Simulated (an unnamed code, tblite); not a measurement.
Cost and result up the ladder for Ag(CO)(SH) (CHAgOS) (5 atoms). Charge 0, multiplicity 1. Geometry: B3LYP-D4/def2-TZVP.

```xyz
5

Ag   -0.0485    0.1116    0.2296
C     1.2951    1.2579   -0.7824
O     2.0368    1.8813   -1.3529
S    -1.5750   -1.1529    1.4270
H    -1.7084   -2.0978    0.4787
```

The unnamed code on 4 threads of Arm Neoverse V2 on a shared host; xTB runs through tblite. Times are rough, summed over both states, and most runs start from the orbitals of an earlier one. PBE0-D4/def2-TZVP serves as the yardstick here, not as an exact answer. The other state is a doublet.

In the def2 sets Ag takes a core potential; there is no spin–orbit coupling. The xTB rows come from tblite.

Raw xTB energies of ions are shifted by several eV.

```csv
level,functions,wall time,vertical IE (eV),difference from PBE0-D4/def2-TZVP (eV)
GFN1-xTB,28,-,13.88,5.53
GFN2-xTB,27,-,13.38,5.03
PBE-D4/def2-TZVP,145,2.4 s,8.49,0.14
PBE0-D4/def2-TZVP (with forces),145,4.7 s,8.35,0.00
r2SCAN-D4/def2-TZVP,145,6.2 s,8.43,0.08
```
